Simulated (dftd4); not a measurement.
H₃AlCl₃N, triplet, at a GFN2-xTB geometry (such geometries of metal compounds can be far from the true shape) (a higher spin typed on purpose: for a closed-shell molecule this is an excited state); D4 for r2scan (dftd4).

dftd4 was given this input:
```
$ dftd4 mol.xyz --func r2scan --charge 0 --json dftd4.json --noedisp --grad

# file mol.xyz
8

Al     0.44995429     0.59677202    -0.08863490
Cl     2.38441460    -0.05748268     0.40984578
Cl    -0.93904492    -0.57811411     1.26390162
Cl    -1.91807668     0.92714253    -0.65788456
N      0.22167106    -1.18354875    -1.54703888
H     -0.72345326    -1.33971007    -1.88885281
H      0.52244395    -2.02105922    -1.05035149
H      0.83592499    -1.06870318    -2.34893809
```

What does dftd4 print? Leave out banner, timings and long lists.


```
                    ____  _____ _____     ____  _  _
      -------------|  _ \|  ___|_   _|---|  _ \| || |------------
     |             | | | | |_    | | ___ | | | | || |_           |
     |             | |_| |  _|   | ||___|| |_| |__   _|          |
     |             |____/|_|     |_|     |____/   |_|            |
     |             ===================================           |
     |            E. Caldeweyher, S. Ehlert & S. Grimme          |
     |          Mulliken Center for Theoretical Chemistry        |
     |                    University of Bonn                     |
      -----------------------------------------------------------

Rational (Becke-Johnson) damping: r2scan-D4-ATM
---------------------
  s6         1.0000
  s8         0.6019
  s9         1.0000
  a1         0.5156
  a2         5.7734
 alp        16.0000
--------------------

Dispersion energy:      -2.2017453856533E-03 Eh

Gradient norm:           1.3820599154012E-04 Eh/a0
--------------------------------------------------
     #    Z           dE/dx      dE/dy      dE/dz
--------------------------------------------------
     1   13 Al    2.010E-06  6.808E-06  3.834E-06
     2   17 Cl    8.282E-05  4.457E-06  2.354E-05
     3   17 Cl   -2.779E-05 -5.256E-06  4.196E-05
     4   17 Cl   -6.756E-05  3.756E-05 -1.095E-05
     5    7 N     4.923E-06 -1.472E-05 -2.116E-05
     6    1 H    -2.080E-05 -6.153E-06 -1.414E-05
     7    1 H     8.893E-06 -2.049E-05  4.428E-06
     8    1 H     1.750E-05 -2.202E-06 -2.752E-05
--------------------------------------------------

Virial:
--------------------------------------------------
      component           x          y          z
--------------------------------------------------
          x       7.360E-04 -1.224E-04  4.596E-05
          y      -1.224E-04  2.100E-04  5.852E-05
          z       4.596E-05  5.852E-05  3.571E-04
--------------------------------------------------

[Info] Dispersion results written to 'dftd4.txt'
[Info] JSON dump of results written to 'dftd4.json'
```
